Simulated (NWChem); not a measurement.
```
              SMILES   formula       geometry optimised at
-  -----------------  --------  --------------------------
A  C[N]=[Zr]([F])[F]  CH3F2NZr               PBE0/def2-SVP
B    [OH2]->[Cu][OH]    CuH3O2  B3LYP/6-31G* (spherical d)
C    F/C=C(/F)[SiH3]  C2H4F2Si               PBE0/def2-SVP
D      [Te](S)[SiH3]   SiH4TeS               PBE0/def2-SVP
```

Task: Rank by dipole moment, lowest first, as NWChem gives it at HCTH/407/def2-SVP; def2 core potentials past Kr. Flexible species stand in one conformer each, which need not be the lowest.

Result: C (0.21 D), D (1.22 D), A (3.09 D), B (6.05 D)
